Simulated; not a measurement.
Reactions of C$_{2}$H$_{4}$SeSi (`C#C[Se][SiH3]`).

Isolated molecules relaxed with PBE0-D4/def2-TZVP; ΔE leaves out vibrations. CCSD(T)/CBS adds triple-zeta CCSD(T) − MP2 to the extrapolated MP2 energy (def2 sets, frozen cores). This one scheme is used for every species. For Mg, Se outer-core shells are correlated without core-valence functions, which leaves a few kJ/mol of doubt a bond. Scalar relativity is left out up to krypton. One conformer a species, not always the lowest. Close contacts that the SMILES don't draw, and that count in the energies: H···Al 2.01 Å in `[AlH2][SiH2][SiH2][SiH3]`.

Question: Order these by ΔE at CCSD(T)/CBS, lowest first. (An estimate is asked.)
A. `C#C[Se][SiH3]` + `CB(N)O` → `CB(N)O[SiH3]` + `C#C[SeH]`
B. `C#C[Se][SiH3]` + `C[SiH2][SiH2][AlH2]` → `[AlH2][SiH2][SiH2][SiH3]` + `C#C[Se]C`
C. `C#C[Se][SiH3]` + `[OH][Mg][F]` → `[F][Mg][O][SiH3]` + `C#C[SeH]`
D. `C#C[Se][SiH3]` + `[AlH2][O][SiH3]` → `[SiH3][O][AlH][SiH3]` + `C#C[SeH]`
E. `C#C[Se][SiH3]` + `N[SiH3]` → `N[SiH2][Se][SiH3]` + acetylene

Answer: E (-120.6 kJ/mol), C (-56.4 kJ/mol), A (-24.8 kJ/mol), D (+59.0 kJ/mol), B (+77.4 kJ/mol).

Largest T1 diagnostic: 0.014, for `[AlH2][SiH2][SiH2][SiH3]`.

Wall times of runs on species here (4 to 13 atoms): PBE0-D4/def2-TZVP relaxation (14 runs), 2.4 s to 2.7 min each; PBE0-D4/def2-TZVP vibrational analysis (11 runs), 6 s to 4 min each. They ran on 2 to 4 threads of various AMD EPYC, Arm Neoverse and Intel Xeon processors (where recorded). Some hosts were shared, so the times are rough. The program was a development build.
